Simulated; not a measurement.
A search over several starts for the lowest SCF solution of Cu(NH3)(vinyl) (C₂H₆CuN) at the given spin, in a small basis.

```yaml
crystal:
  periodic: [false, false, false]
  atoms:
    - {symbol: Cu, position_ang: [-0.082050, -0.305248, 0.396670]}
    - {symbol: N, position_ang: [-0.086937, -0.316728, 2.370487]}
    - {symbol: H, position_ang: [-0.375384, -1.230163, 2.752910]}
    - {symbol: H, position_ang: [-0.733054, 0.384599, 2.763496]}
    - {symbol: H, position_ang: [0.844190, -0.113012, 2.764546]}
    - {symbol: C, position_ang: [-0.083060, -0.307168, -1.474111]}
    - {symbol: C, position_ang: [0.202937, 0.738736, -2.284162]}
    - {symbol: H, position_ang: [-0.342476, -1.250410, -2.003994]}
    - {symbol: H, position_ang: [0.475784, 1.737336, -1.895608]}
    - {symbol: H, position_ang: [0.180040, 0.662059, -3.390224]}
basis:
  gaussian: {orbitals: def2-SVP, initial_orbitals: start.molden}
hamiltonian: {xc: pbe0, dispersion: d4}
output: {orbitals: {seedname: orbitals}}
```

The file start.molden holds the orbitals of an earlier run on this structure, at another level or in another basis.

```sh
$ dft run in.yaml --threads 4 --pin off --events-out ev --progress --plain --max-ram 3916MiB
```

It prints (some lines left out):

```
Functional definition: PBE0
1096 factors; integrals over basis functions are off by at most 1.4e-3 eV
mean field evaluation 1: about -48281.7943 eV, gradient 6.5e0 eV
mean field evaluation 2: about -48281.9097 eV, gradient 2.8e-1 eV
mean field evaluation 4: about -48282.1599 eV, gradient 6.8e-3 eV
mean field evaluation 8: about -48271.9764 eV, gradient 6.8e1 eV
mean field evaluation 16: about -48282.1576 eV, gradient 8.2e-1 eV
mean field -48282.15995427 eV, -1774.3366514959 hartree, gradient 5.0e-5 eV, S^2 0.000000; 1 other end points of the search recorded, 0 dependent functions left out
reference -48282.15999564 eV, -1774.3366530161 hartree; 27, 27 occupied and 76, 76 virtual orbitals, 1096 factors
Total energy: -48282.29286957 eV, -1774.3415360431 hartree
```

It took 1.7 s on 4 threads of Arm Neoverse V1 on a shared host.
